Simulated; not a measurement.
Results of a calculation; reference values are marked as such.
Re+, 74 electrons, occupied as [Xe] 4f14 5d5 6s1.

Code: a radial shooting solver on a logarithmic mesh with Libxc functionals. Model: Dirac Kohn-Sham, PBEsol, spin-unpolarised, spherical densities, point nucleus; open shells fill j = l - 1/2 first.

Energy parts (hartree):
total: -16712.6402
kinetic: 18903.1899
electron-nucleus: -41801.3087
Hartree: 6513.3064
exchange-correlation: -327.8278

Orbitals (lengths in bohr, moments of r in powers of bohr; <r^-3> diverges for s and p1/2; r(90%) holds 90 % of the orbital's charge):
orbital  occ.  eigenvalue (hartree)   <1/r>  <r^-3>       <r^4>  r(90%)  small-component weight
1s1/2       2             -2629.206   88.79       -   5.460e-07  0.0329                8.02e-02
2s1/2       2             -455.7579   21.64       -  0.00008127   0.118                1.82e-02
2p1/2       2             -436.0950   21.60       -  0.00004883   0.104                1.83e-02
2p3/2       4             -383.2113   18.04   17100  0.00007199   0.115                1.65e-02
3s1/2       2             -105.7055   7.943       -    0.002994   0.290                6.01e-03
3p1/2       2             -96.93536   7.857       -    0.002637   0.281                5.96e-03
3p3/2       4             -85.45218   6.934    3889    0.003514   0.302                5.43e-03
3d3/2       4             -70.73058   6.830   674.0    0.002374   0.275                5.32e-03
3d5/2       6             -68.23754   6.613   570.4    0.002590   0.281                5.17e-03
4s1/2       2             -22.25781   3.343       -     0.06985   0.633                1.99e-03
4p1/2       2             -18.60166   3.233       -     0.07599   0.648                1.90e-03
4p3/2       4             -15.91922   2.911   908.9      0.1013   0.696                1.70e-03
4d3/2       4              -9.91963   2.699   138.7      0.1284   0.740                1.50e-03
4d5/2       6              -9.42406   2.622   114.9      0.1405   0.757                1.45e-03
4f5/2       6              -1.87084   2.180   21.57      0.3910   0.948                1.05e-03
4f7/2       8              -1.77852   2.148   20.54      0.4195   0.964                1.03e-03
5s1/2       2              -3.39718   1.306       -       2.151    1.49                4.56e-04
5p1/2       2              -2.29270   1.176       -       3.303    1.66                3.78e-04
5p3/2       4              -1.88912   1.061   134.0       4.719    1.81                3.22e-04
5d3/2       4              -0.48894  0.7208   9.824       29.69    2.86                1.52e-04
5d5/2       1              -0.45516  0.6929   7.809       34.87    2.98                1.41e-04
6s1/2       1              -0.46394  0.4432       -       130.7    4.18                6.14e-05
6p1/2       0              -0.27639  0.3512       -       336.6    5.31                3.82e-05
6p3/2       0              -0.24411  0.3206   10.78       470.1    5.77                3.26e-05

The highest occupied level is 5d5/2 at -12.385 eV. The density falls to 0.001 e/bohr^3 at r = 4.22 bohr. Summed over all electrons, <r^2> = 53.18 bohr^2, which gives a Langevin (diamagnetic) susceptibility term of -42.1 x 10^-6 cm^3/mol. For comparison, the ionisation energy in NIST's Atomic Spectra Database is 16.6 eV (semi-empirical). In exact Kohn-Sham theory the highest level is minus the ionisation energy, but local and semilocal functionals leave it too shallow, through self-interaction and a potential that decays too fast; potentials with the right tail come closer.

Beside tabulated values, note that spin-unpolarised runs miss the spin-polarisation part of the exchange energy of open shells.

Run time: the run behind this took 0.27 s of wall time on one thread of Arm Neoverse N1. The host was shared with other jobs, which can slow a run.
